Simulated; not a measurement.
Question: Hs+, 107 electrons, occupied as [Rn] 5f14 6d5 7s2 (the NIST ground configuration). Method: non-relativistic Kohn-Sham, PBE, spin-unpolarised, spherical densities, point nucleus; relativity is left out, which matters for an element this heavy; computed with a radial shooting solver on a logarithmic mesh with Libxc functionals. Some entries of the table are withheld. Estimate them.

orbital,occ.,eigenvalue (Ry),r(max) (bohr),<r^2> (bohr^2)
1s,2,-10301.70,0.009292,0.0002612
2s,2,-1846.633,0.05006,(1)
2p,6,-1796.204,(2),(3)
3s,2,-491.4707,0.1340,0.02331
3p,6,-465.9023,0.1251,0.02110
3d,10,-418.1044,0.09683,0.01573
4s,2,-135.8093,0.2862,0.09906
4p,6,-123.3342,0.2817,0.09784
4d,10,-99.89858,0.2676,0.09345
4f,14,-66.92288,0.2203,0.08057
5s,2,-32.30701,0.5646,0.3841
5p,6,-26.96334,0.5745,0.4067
5d,10,-17.31061,0.5965,0.4661
6s,2,-5.44761,1.166,1.783
5f,14,-5.21713,0.6488,0.6770
6p,6,-3.79007,1.249,2.152
6d,5,-1.29790,(4),3.952
7s,2,-0.84779,2.856,11.75

Answer: 
(1) 2s <r^2> (bohr^2): 0.003963
(2) 2p r(max) (bohr): 0.03866
(3) 2p <r^2> (bohr^2): 0.002898
(4) 6d r(max) (bohr): 1.529

Cost: the calculation behind this took 0.16 s (wall time) on one thread (processor not recorded).
